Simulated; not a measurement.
Born–Oppenheimer molecular dynamics of C$_{4}$H$_{12}$FGa (18 atoms, charge 0, multiplicity 1). It starts at the highest image of a converged band. Of that band: Neighbouring images differ by up to 1.4 eV, so the band resolves the path poorly. A vibrational analysis at the climbing image gives one clearly imaginary mode, 536i cm⁻¹: a first-order saddle point.

Level of theory: RKS PBE/def2-SVP.

```
ensemble                      : NVE (velocity Verlet)
time step                     : 0.5 fs
steps asked                   : 200
starting velocities drawn for : 100 K
seed                          : 10032
```

First frame:

```xyz
18
Properties=species:S:1:pos:R:3
Ga -0.181 -0.172 -0.030
C -0.237 0.187 2.106
H -1.146 0.823 1.984
H -0.596 -0.539 2.877
C 0.948 0.997 2.647
H 0.733 1.467 3.630
H 1.846 0.359 2.780
H 1.239 1.811 1.952
C 1.420 0.615 -0.875
H 1.624 0.122 -1.847
H 1.272 1.697 -1.072
H 2.310 0.498 -0.227
C -1.979 -0.523 -0.768
H -2.586 -1.120 -0.059
H -2.511 0.431 -0.962
H -1.915 -1.074 -1.728
F 0.436 -1.996 0.862
H 0.164 -1.166 1.546
```

Q: How far do the bonds stretch over the last three quarters of this one trajectory? (Pairs bonded in most of those frames.)

A: 
| bond | mean (Å) | spread (Å) | shortest | longest |
| --- | --- | --- | --- | --- |
| Ga1–C2 | 2.049 | 0.043 | 2.00 | 2.15 |
| Ga1–C9 | 1.984 | 0.013 | 1.97 | 2.01 |
| Ga1–C13 | 1.983 | 0.010 | 1.97 | 2.00 |
| C2–H3 | 1.117 | 0.021 | 1.08 | 1.15 |
| C2–H4 | 1.122 | 0.015 | 1.10 | 1.15 |
| C2–C5 | 1.537 | 0.017 | 1.51 | 1.56 |
| C5–H6 | 1.112 | 0.005 | 1.10 | 1.12 |
| C5–H7 | 1.111 | 0.008 | 1.10 | 1.12 |
| C5–H8 | 1.110 | 0.002 | 1.11 | 1.12 |
| C9–H10 | 1.112 | 0.028 | 1.06 | 1.16 |
| C9–H11 | 1.113 | 0.017 | 1.09 | 1.14 |
| C9–H12 | 1.109 | 0.018 | 1.08 | 1.14 |
| C13–H14 | 1.109 | 0.008 | 1.10 | 1.12 |
| C13–H15 | 1.113 | 0.014 | 1.09 | 1.14 |
| C13–H16 | 1.109 | 0.022 | 1.08 | 1.14 |
| F17–H18 | 0.966 | 0.020 | 0.94 | 1.02 |

Mean temperature of the second half: 79 K. The conserved energy stayed within 0.11 meV per atom of its start (net change 0.069 meV per atom), so the integration is sound. A run of 0.1 ps of so small a system gives no equilibrium averages. The orbitals stay closed-shell, which can raise the energy where a bond breaks towards radicals; this wasn't checked here.

Time of the run: 6.5 min on 4 threads of Arm Neoverse V2, with other jobs on the host, peak memory 0.25 GiB.
